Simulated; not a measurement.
Harmonic frequencies (cm⁻¹) at PBE0-D4/def2-TZVP from the program: 26, 87, 102, 107, 150, 160, 174, 197, 256, 385, 595, 650, 661, 876, 1097, 1176, 1192, 1476, 1493, 1497, 3018, 3084, 3120, 3878.

Each molecule was computed in one conformer, which needn't be the lowest.

Which molecule is it?
A. `[CH3][SnH]([OH])[OH]`
B. `C[O][Sn]([OH])([F])[Cl]`
C. `[CH3][SnH2][SeH]`
D. `C[O][SnH2][Br]`

B.

Wall times of runs on species here: PBE0-D4/def2-TZVP vibrational analysis (4 runs), 59 s to 2.5 min each. They ran on 2 to 4 threads of AMD EPYC 7R13 or Arm Neoverse V1 (where recorded), plus one NVIDIA H100 GPU for one of the runs. Some shared hosts and GPUs; development build.
